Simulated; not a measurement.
Task: Rg, 111 electrons, occupied as [Rn] 5f14 6d10 7s1 (a chosen configuration; the ground configuration is not known). Method: scalar-relativistic Kohn-Sham, PBEsol, spin-polarised, spherical densities, point nucleus; open shells are filled with parallel spins first (spin-orbit coupling, left out, can overturn this in heavy ions); computed with a radial shooting solver on a logarithmic mesh with Libxc functionals. Some entries of the table are withheld. Estimate them.

orbital  occ.  eigenvalue (eV)  <r> (bohr)
1s up       1        -188890.4    0.009895
1s down     1        -188890.4    0.009895
2s up       1        -38289.04     0.04163
2s down     1        -38289.03     0.04163
2p up       3        -28721.01     0.04206
2p down     3        -28721.00     0.04206
3s up       1        -10221.64      0.1088
3s down     1        -10221.63      0.1088
3p up       3        -7671.861      0.1187
3p down     3        -7671.854      0.1187
3d up       5        -6140.842      0.1095
3d down     5        -6140.835      0.1095
4s up       1        -2897.118      0.2323
4s down     1        -2897.108      0.2323
4p up       3        -2074.334      0.2613
4p down     3        -2074.323      0.2613
4d up       5        -1491.810      0.2698
4d down     5        -1491.798      0.2698
4f up       7        -946.5729      0.2564
4f down     7        -946.5617      0.2564
5s up       1        -739.3349      0.4594
5s down     1        -739.3212      0.4594
5p up       3        -466.9295      0.5332
5p down     3        -466.9121      0.5332
5d up       5        -255.9890      0.6029
5d down     5        -255.9643      0.6029
6s up       1        -127.5103      0.9461
6s down     1        -127.4828      0.9460
5f up       7         -62.9664      0.7304
5f down     7         -62.9367      0.7303
6p up       3         -56.1211       1.200
6p down     3         -56.0455       1.198
7s up       1          -8.8207       2.543
7s down     0          -8.1893       2.550
6d up       5          -6.5377         (1)
6d down     5          -6.1531         (2)

Result: 
(1) 6d up <r> (bohr): 1.867
(2) 6d down <r> (bohr): 1.852

Timing: the run behind this needed 0.5 s of wall time on one thread (processor not recorded).
